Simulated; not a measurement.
Th XIX, configuration [Xe] 4f14 5d4 (the NIST ground configuration).

All-electron calculation, scalar-relativistic Kohn-Sham, exchange-only LDA, spin-polarised, spherical densities, point nucleus; open shells are filled with parallel spins first (spin-orbit coupling, left out, can overturn this in heavy ions). Program: a radial shooting solver on a logarithmic mesh with Libxc functionals.

Energy parts (hartree):
part                   energy
total             -26317.4568
kinetic            30729.0633
electron-nucleus  -65487.7594
Hartree             8859.3989
exchange            -418.1595

Orbitals (lengths in bohr, moments of r in powers of bohr; r(90%) holds 90 % of the orbital's charge):
[
 {"orbital": "1s up", "occ.": "1", "eigenvalue (hartree)": "-4055.098", "r(90%)": "0.0260", "<1/r>": "118.2", "<r^2>": "0.0002782"},
 {"orbital": "1s down", "occ.": "1", "eigenvalue (hartree)": "-4055.097", "r(90%)": "0.0260", "<1/r>": "118.2", "<r^2>": "0.0002782"},
 {"orbital": "2s up", "occ.": "1", "eigenvalue (hartree)": "-762.8507", "r(90%)": "0.0924", "<1/r>": "27.83", "<r^2>": "0.004170"},
 {"orbital": "2s down", "occ.": "1", "eigenvalue (hartree)": "-762.8159", "r(90%)": "0.0924", "<1/r>": "27.83", "<r^2>": "0.004170"},
 {"orbital": "2p up", "occ.": "3", "eigenvalue (hartree)": "-640.5048", "r(90%)": "0.0897", "<1/r>": "23.48", "<r^2>": "0.003690"},
 {"orbital": "2p down", "occ.": "3", "eigenvalue (hartree)": "-640.4744", "r(90%)": "0.0897", "<1/r>": "23.48", "<r^2>": "0.003690"},
 {"orbital": "3s up", "occ.": "1", "eigenvalue (hartree)": "-200.9476", "r(90%)": "0.224", "<1/r>": "10.27", "<r^2>": "0.02671"},
 {"orbital": "3s down", "occ.": "1", "eigenvalue (hartree)": "-200.9280", "r(90%)": "0.224", "<1/r>": "10.27", "<r^2>": "0.02671"},
 {"orbital": "3p up", "occ.": "3", "eigenvalue (hartree)": "-166.8039", "r(90%)": "0.234", "<1/r>": "9.045", "<r^2>": "0.02842"},
 {"orbital": "3p down", "occ.": "3", "eigenvalue (hartree)": "-166.7833", "r(90%)": "0.234", "<1/r>": "9.045", "<r^2>": "0.02842"},
 {"orbital": "3d up", "occ.": "5", "eigenvalue (hartree)": "-136.2543", "r(90%)": "0.220", "<1/r>": "8.417", "<r^2>": "0.02361"},
 {"orbital": "3d down", "occ.": "5", "eigenvalue (hartree)": "-136.2262", "r(90%)": "0.220", "<1/r>": "8.417", "<r^2>": "0.02361"},
 {"orbital": "4s up", "occ.": "1", "eigenvalue (hartree)": "-60.07303", "r(90%)": "0.474", "<1/r>": "4.485", "<r^2>": "0.1237"},
 {"orbital": "4s down", "occ.": "1", "eigenvalue (hartree)": "-60.03688", "r(90%)": "0.473", "<1/r>": "4.484", "<r^2>": "0.1237"},
 {"orbital": "4p up", "occ.": "3", "eigenvalue (hartree)": "-48.88144", "r(90%)": "0.514", "<1/r>": "3.965", "<r^2>": "0.1436"},
 {"orbital": "4p down", "occ.": "3", "eigenvalue (hartree)": "-48.84437", "r(90%)": "0.513", "<1/r>": "3.965", "<r^2>": "0.1434"},
 {"orbital": "4d up", "occ.": "5", "eigenvalue (hartree)": "-37.31593", "r(90%)": "0.546", "<1/r>": "3.587", "<r^2>": "0.1566"},
 {"orbital": "4d down", "occ.": "5", "eigenvalue (hartree)": "-37.27241", "r(90%)": "0.545", "<1/r>": "3.588", "<r^2>": "0.1563"},
 {"orbital": "4f up", "occ.": "7", "eigenvalue (hartree)": "-24.93214", "r(90%)": "0.568", "<1/r>": "3.248", "<r^2>": "0.1568"},
 {"orbital": "4f down", "occ.": "7", "eigenvalue (hartree)": "-24.88476", "r(90%)": "0.566", "<1/r>": "3.252", "<r^2>": "0.1560"},
 {"orbital": "5s up", "occ.": "1", "eigenvalue (hartree)": "-22.66101", "r(90%)": "0.949", "<1/r>": "2.068", "<r^2>": "0.5097"},
 {"orbital": "5s down", "occ.": "1", "eigenvalue (hartree)": "-22.47796", "r(90%)": "0.946", "<1/r>": "2.078", "<r^2>": "0.5067"},
 {"orbital": "5p up", "occ.": "3", "eigenvalue (hartree)": "-19.02493", "r(90%)": "1.05", "<1/r>": "1.827", "<r^2>": "0.6207"},
 {"orbital": "5p down", "occ.": "3", "eigenvalue (hartree)": "-18.81737", "r(90%)": "1.05", "<1/r>": "1.835", "<r^2>": "0.6180"},
 {"orbital": "5d up", "occ.": "4", "eigenvalue (hartree)": "-14.99818", "r(90%)": "1.18", "<1/r>": "1.595", "<r^2>": "0.7780"},
 {"orbital": "5d down", "occ.": "0", "eigenvalue (hartree)": "-14.77722", "r(90%)": "1.18", "<1/r>": "1.598", "<r^2>": "0.7770"}
]

The highest occupied level is 5d up at -408.12 eV. Spin moment in Bohr magnetons: 4. For comparison, the ionisation energy in NIST's Atomic Spectra Database is 424 eV (theoretical). In exact Kohn-Sham theory the highest level is minus the ionisation energy, but local and semilocal functionals leave it too shallow, through self-interaction and a potential that decays too fast; potentials with the right tail come closer.

Timing: the run behind this took 0.3 s on one thread (processor not recorded).
